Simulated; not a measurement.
Ideal-gas functions of C2H4AlF, SMILES `C=[CH][AlH][F]` at 500 K and 1 bar, from a frequency run at PBE0-D4/def2-TZVP.

Molar mass 74.03 g/mol, point group Cs (symmetry number 1), electronic degeneracy 1, moments of inertia 19.819, 176.014, 195.833 u Å². Harmonic wavenumbers (cm⁻¹, unscaled): 86, 135, 282, 411, 529, 656, 660, 848, 1001, 1020, 1065, 1281, 1440, 1643, 1957, 3108, 3142, 3186.

Use S(trans) = R[1.5 ln M + 2.5 ln T − 1.1517]; rotational temperatures θ = 24.2544 K / I; S(rot) = R[ln(√π/σ · √(T³/θAθBθC)) + 1.5]; for each mode x = 1.438777 ν̃/T, S = R[x/(eˣ − 1) − ln(1 − e⁻ˣ)] and H = RT x/(eˣ − 1); 1 cm⁻¹ = 0.0119627 kJ/mol; R = 8.31446 J/(mol·K).

**Question.** By hand: the entropy, in J/(mol·K).

**Answer.** Translation 173.3. Rotation: θ = 1.2238, 0.1378, 0.1239 K, giving 110.8. Vibration, mode by mode: 19.95, 16.23, 10.28, 7.39, 5.58, 4.17, 4.13, 2.69, 1.90, 1.82, 1.64, 1.00, 0.69, 0.42, 0.20, 0.01, 0.01, 0.01, in all 78.1. Electronic 0.0. Sum 362.2 J/(mol·K).

**Question.** By hand: H − E and G − E in kJ/mol, counted from the electronic energy.

**Answer.** Zero-point energy ½ × 22450 × 0.0119627 = 134.3; thermal vibration 20.4; translation, rotation and pV give 4 RT = 16.6. H − E = 171.3 kJ/mol, and G − E = 171.3 − 500 × 362.2/1000 = -9.8 kJ/mol.

Vibration gives 22 % of the entropy, 36.2 J/(mol·K) of it from the modes under 150 cm⁻¹: soft modes count most, and the harmonic formula is weakest for them. The sum counts one conformer and one mirror image; others add a mixing term.

Wall-clock times of runs on this molecule (8 atoms): PBE0-D4/def2-TZVP relaxation, 15 s; PBE0-D4/def2-TZVP vibrational analysis, 58 s. They ran on 2 threads (processor not recorded). The program was a development build.
